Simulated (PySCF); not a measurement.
**Frontier levels across methods**

Species: CH7FSSi2.
Geometry (PBE0-D3(BJ)/def2-SVP, Å), atoms numbered from 1 in this order:
```
atom  x, y, z in Å
F1     2.6091   -1.3969    1.0888
Si2    2.3144   -0.2904   -0.0667
S3     1.0291    1.2236    0.6710
C4    -0.4852    0.2342    1.0061
Si5   -1.6147    0.1502   -0.5099
H6     3.5788    0.3971   -0.4328
H7     1.7114   -1.0483   -1.1943
H8    -0.9999    0.7504    1.8312
H9    -0.2121   -0.7615    1.3884
H10   -1.9904    1.5359   -0.9147
H11   -0.9018   -0.5201   -1.6368
H12   -2.8512   -0.6258   -0.1814
```

Basis pcSseg-2 throughout (PySCF), one geometry. The structure is a single PBE0-D3(BJ)/def2-SVP conformer in the gas phase; no vibrational or solvent corrections.

Task: How do the orbital energies, the gap and the dipole change with the method?

Result: 
| method | kind | HOMO (eV) | LUMO (eV) | gap (eV) | μ (D) | SCF cycles |
| --- | --- | --- | --- | --- | --- | --- |
| BLYP | GGA | -5.96 | -1.20 | 4.76 | 1.06 | 15 |
| B97-D | GGA | -6.08 | -1.18 | 4.90 | 1.05 | 16 |
| OPBE | GGA | -6.12 | -1.17 | 4.95 | 1.04 | 16 |
| PBE | GGA | -6.13 | -1.33 | 4.80 | 1.06 | 15 |
| KT3 | GGA | -6.20 | -1.38 | 4.82 | 1.09 | 16 |
| KT2 | GGA | -6.20 | -1.45 | 4.75 | 1.12 | 16 |
| BP86 | GGA | -6.22 | -1.35 | 4.86 | 1.06 | 15 |
| LDA | LDA | -6.24 | -1.53 | 4.71 | 1.12 | 14 |
| B97-2 | global hybrid | -7.04 | -0.44 | 6.60 | 1.13 | 14 |
| B3LYP | global hybrid | -7.05 | -0.67 | 6.38 | 1.13 | 13 |
| PBE0 | global hybrid | -7.29 | -0.45 | 6.83 | 1.14 | 14 |
| mPW1PW91 | global hybrid | -7.31 | -0.45 | 6.86 | 1.14 | 13 |
| BHandHLYP | global hybrid | -8.32 | 0.37 | 8.69 | 1.22 | 12 |
| CAM-B3LYP | range-separated hybrid | -8.57 | 0.50 | 9.07 | 1.18 | 12 |
| wB97X-D | range-separated hybrid | -9.11 | 1.30 | 10.41 | 1.15 | 13 |
| LC-wPBE | range-separated hybrid | -9.94 | 1.66 | 11.60 | 1.17 | 14 |
| HF | Hartree–Fock | -9.97 | 2.34 | 12.31 | 1.30 | 11 |

The HOMO spans 4.00 eV, from BLYP down to HF, and the gap runs from 4.71 eV (LDA) to 12.31 eV (HF). Over the methods BLYP (0 %), B97-D (0 %), OPBE (0 %), PBE (0 %), KT3 (0 %), KT2 (0 %), BP86 (0 %), LDA (0 %), B97-2 (21 %), B3LYP (20 %), PBE0 (25 %), mPW1PW91 (25 %), BHandHLYP (50 %), HF (100 %), a straight line through the gap against the share of exact exchange rises by 0.76 eV for each 10 % (correlation coefficient 0.999). The dipole ranges from 1.04 D (OPBE) to 1.30 D (HF). This basis has no diffuse functions.

Timing: 17 timed runs behind this (inputs of 12 atoms) needed 25 to 74 s of wall time each (median 50 s), on one thread of Arm Neoverse V1. Of these: HF/pcSseg-2 NMR shielding, 25 s; BHandHLYP/pcSseg-2 NMR shielding, 45 s; PBE0/pcSseg-2 NMR shielding, 47 s; B97-D/pcSseg-2 NMR shielding, 52 s; KT3/pcSseg-2 NMR shielding, 53 s; LC-wPBE/pcSseg-2 NMR shielding, 74 s. Each time covers all that its run computed. The hosts were shared with other jobs.
